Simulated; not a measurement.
Calculated with an electronic-structure code (gas phase, PBE0-D4/def2-TZVP geometries, no zero-point term in ΔE). CCSD(T)/CBS is the MP2 limit (def2-TZVPP, def2-QZVPP) plus CCSD(T) − MP2 in def2-TZVPP, frozen cores. DFT in def2-TZVPP. Elements past krypton have def2 core potentials. For Te outer-core shells are correlated without core-valence functions, which leaves a few kJ/mol of doubt a bond. One conformer a species, not always the lowest.

Reaction (ligand exchange at the Si–C bond): `F[SiH2]C(F)[SiH3]` + H₂Te → `[SiH3][TeH]` + `FC[SiH2]F`

`F[SiH2]C(F)[SiH3]`:

```xyz
11

F    -2.205   -0.001    0.944
Si   -0.883    0.900    1.012
C     0.567   -0.169    0.455
F     1.719    0.629    0.614
Si    0.492   -0.810   -1.327
H    -0.689    1.352    2.409
H    -1.055    2.055    0.100
H     0.663   -1.027    1.133
H     0.351    0.335   -2.261
H     1.732   -1.564   -1.640
H    -0.691   -1.701   -1.439
```

H₂Te:

```xyz
3

Te    0.530    0.532   -0.201
H     0.593   -0.993    0.440
H    -1.124    0.462   -0.239
```

`[SiH3][TeH]`:

Cartesian coordinates in Å:
```
Si 0.551 0.315 -0.136
Te -1.811 0.062 0.623
H 0.713 -0.096 -1.553
H 0.844 1.763 0.005
H 1.479 -0.472 0.713
H -1.776 -1.573 0.349
```

`FC[SiH2]F`:

Cartesian coordinates in Å:
```
F -0.474 -1.304 1.359
C -0.699 -0.662 0.149
Si 0.642 0.608 -0.212
F 0.513 1.837 0.802
H -1.689 -0.193 0.184
H -0.721 -1.418 -0.646
H 0.440 1.120 -1.591
H 1.988 0.012 -0.045
```

| level | ΔE (kJ/mol) |
| --- | --- |
| ωB97X-V | -67.5 |
| MP2/def2-QZVPP | -78.2 |

Problem. What does CCSD(T)/CBS give? (An estimate is asked.)

Solution. The program gave: -72.6 kJ/mol. The listed levels differ from it by 5.1, -5.6 kJ/mol.

Largest T1 diagnostic among the species: 0.012.

From PBE to PBE0 (25 % exact exchange), in def2-TZVPP and without D4, ΔE moves by −3.3 kJ/mol. The D4 term adds +3.6 kJ/mol with B3LYP and +2.1 kJ/mol with PBE0; it sums over pairs of atoms, weighted by their polarisabilities, and B3LYP, whose exchange is more repulsive, gets the larger term.

B3LYP here is the variant with VWN-RPA as its local correlation; programs differ in this.

CCSD(T)/CBS has its own doubt, a few kJ/mol and more with outer-core shells, so smaller differences from it don't rank the levels.

Wall times of runs on species here (3 to 11 atoms): PBE0-D4/def2-TZVPP single point (4 runs), 0.25 to 3.3 s each on 2 to 4 threads; CCSD(T)/def2-QZVPP single point, 3 s on 2 threads; wB97X-V/def2-TZVPP single point (4 runs), 0.75 to 8.5 s each on 2 to 4 threads; MP2/def2-QZVPP single point (3 runs), 9 to 34 s each on 2 to 4 threads; CCSD(T)/def2-TZVPP single point (4 runs), 0.75 s to 3.3 min each on 2 to 4 threads; PBE0-D4/def2-TZVP vibrational analysis (3 runs), 1.5 s to 1.7 min each on 2 threads. The processor was Arm Neoverse V1 (where recorded). Some hosts were shared, and the program was a development build.
